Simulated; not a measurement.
Problem. Th+, 89 electrons, occupied as [Rn] 6d1 7s2 (the NIST ground configuration). Calculated with a radial shooting solver on a logarithmic mesh with Libxc functionals: Dirac Kohn-Sham, LDA (Slater exchange, Perdew-Wang correlation), spin-unpolarised, spherical densities, finite nucleus; open shells fill j = l - 1/2 first; Fermi nuclear charge, rms radius 5.7848 fm.

Spin-orbit splittings of the eigenvalues, e(l+1/2) - e(l-1/2), with zeta = 2 splitting/(2l+1) and mean radii in bohr:

shell  occ.  splitting (eV)  zeta (eV)  <r> j=l-1/2  <r> j=l+1/2
2p        6            3429       2286      0.04747      0.05742
3p        6           785.2      523.5       0.1431       0.1611
3d       10           161.3      64.52       0.1390       0.1444
4p        6               ?          ?       0.3304       0.3667
4d       10           37.50      15.00       0.3645       0.3755
4f       14           9.562      2.732       0.3677       0.3732
5p        6           46.74      31.16       0.7282       0.8079
5d       10           6.871      2.748       0.9137       0.9423
6p        6           8.044      5.363        1.709        1.929
6d        1          0.6327     0.2531        2.796        2.911

Estimate the 4p splitting.

Solution. 202.6 eV (zeta = 135.1 eV).

The calculation behind this took 0.22 s on one thread (processor not recorded).
